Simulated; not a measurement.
A set of 12 reactions (group exchange), with CCSD(T)/CBS values in kJ/mol:

```
                                                                              reaction     ΔE
                           `B[CH2][Ga]([CH3])[F]` + CH₄ → `[CH3][Ga]([CH3])[F]` + `BC`   38.8
                         `CN(C)[SiH3]` + `F[CH2][SnH3]` → `F[CH2][SnH2][SiH3]` + `CNC`   10.8
                                 `B[Si](F)(F)[SiH3]` + CH₄ → `C[Si](F)(F)[SiH3]` + BH₃  -32.2
                             `[NH2][Zn][SH]` + `[F][AlH2]` → `[NH2][Zn][AlH][F]` + H₂S   60.9
                                                `C=C(O)OC` + `BF` → `C=C(O)BF` + CH₃OH  -48.5
                              `[F][AlH][SeH]` + `[InH3]` → `[SeH][InH2]` + `[F][AlH2]`   -3.9
                 `C[Se][In]([F])[F]` + `[Cl][InH2]` → `C[Se][InH][Cl]` + `[F][InH][F]`  -17.0
                          `C/C(O)=[N]\[AlH2]` + `CCCO` → `C[CH]([AlH2])CO` + `CC(=N)O`  111.8
                        `B[SiH](B)[SiH2]C` + `[SiH3]S` → `C[SiH2][SiH2]S` + `B[SiH2]B`   16.4
    `[CH3][Al]([CH3])[O]B(O)O` + `[AlH2][Cl]` → `[CH3][Al]([CH3])[AlH][Cl]` + `OB(O)O`  147.3
`[NH2][AlH][CH]1CC1` + `C#C[SiH]([SiH3])Cl` → `[NH2][AlH][SiH]([SiH3])Cl` + `C#CC1CC1`   40.4
                                         `FB(F)[SeH]` + `COCN` → `NB(F)[SeH]` + `COCF`   30.6
```

Isolated molecules relaxed with PBE0-D4/def2-TZVP; ΔE leaves out vibrations. CCSD(T)/CBS adds triple-zeta CCSD(T) − MP2 to the extrapolated MP2 energy (def2 sets, frozen cores). This one scheme is used for every species. DFT in def2-TZVPP. B3LYP here is the variant with VWN-RPA as its local correlation; programs differ in this. Elements past krypton have def2 core potentials. For Ga, In, Se, Sn outer-core shells are correlated without core-valence functions, which leaves a few kJ/mol of doubt a bond. Scalar relativity is left out up to krypton. Each species was taken in one conformer, which may not be the lowest.

**Question.** Give the mean, mean absolute and largest difference (level minus CCSD(T)/CBS, kJ/mol) for: r2SCAN-D4, PBE0-D4, B3LYP-D4, ωB97X-V, B2PLYP, PBE, r2SCAN, B3LYP, HF/def2-TZVPP, MP2/def2-TZVPP, SCS-MP2/def2-TZVPP, HF/def2-QZVPP, MP2/def2-QZVPP, SCS-MP2/def2-QZVPP. (An estimate is asked.)

**Answer.** The program gave:
```csv
level,mean,mean absolute,largest
r2SCAN-D4,1.4,4.1,-7.9
PBE0-D4,-2.9,6.4,-19.4
B3LYP-D4,0.6,4.1,-8.4
ωB97X-V,0.1,3.9,10.9
B2PLYP,1.5,3.2,9.6
PBE,-4.5,8.6,-23.3
r2SCAN,1.1,4.0,-8.0
B3LYP,-0.4,5.0,11.5
HF/def2-TZVPP,2.1,8.5,16.5
MP2/def2-TZVPP,3.7,4.9,9.3
SCS-MP2/def2-TZVPP,3.2,4.1,10.5
HF/def2-QZVPP,2.6,8.8,16.4
MP2/def2-QZVPP,3.2,4.8,10.2
SCS-MP2/def2-QZVPP,2.8,4.1,10.5
```

The largest T1 diagnostic in the set is 0.017, for `[F][InH][F]` (customary mark 0.02).

CCSD(T)/CBS is a level of theory with its own doubt, and the functionals carry their triple-zeta basis error, so these figures describe this set and don't rank the functionals.

Wall times of runs on species here (3 to 15 atoms): PBE0-D4/def2-TZVPP single point (46 runs), 0.25 to 7.5 s each on 2 to 4 threads, plus one NVIDIA H100 GPU for one of the runs; r2SCAN-D4/def2-TZVPP single point (46 runs), 0.45 to 11 s each on 2 to 4 threads, plus one NVIDIA H100 GPU for one of the runs; wB97X-V/def2-TZVPP single point (46 runs), 0.45 to 18 s each on 2 to 4 threads, plus one NVIDIA H100 GPU for one of the runs; PBE0-D4/def2-TZVP relaxation (46 runs), 0.6 s to 2.4 min each on 2 to 4 threads, plus one NVIDIA H100 GPU for one of the runs; MP2/def2-QZVPP single point (31 runs), 4 to 49 s each on 2 to 4 threads, plus one NVIDIA H100 GPU for one of the runs; PBE0-D4/def2-TZVP vibrational analysis (33 runs), 1.7 s to 2.7 min each on 2 to 4 threads. They ran on various AMD EPYC, Arm Neoverse and Intel Xeon processors (where recorded). Some hosts and some GPUs were shared, and the program was a development build.
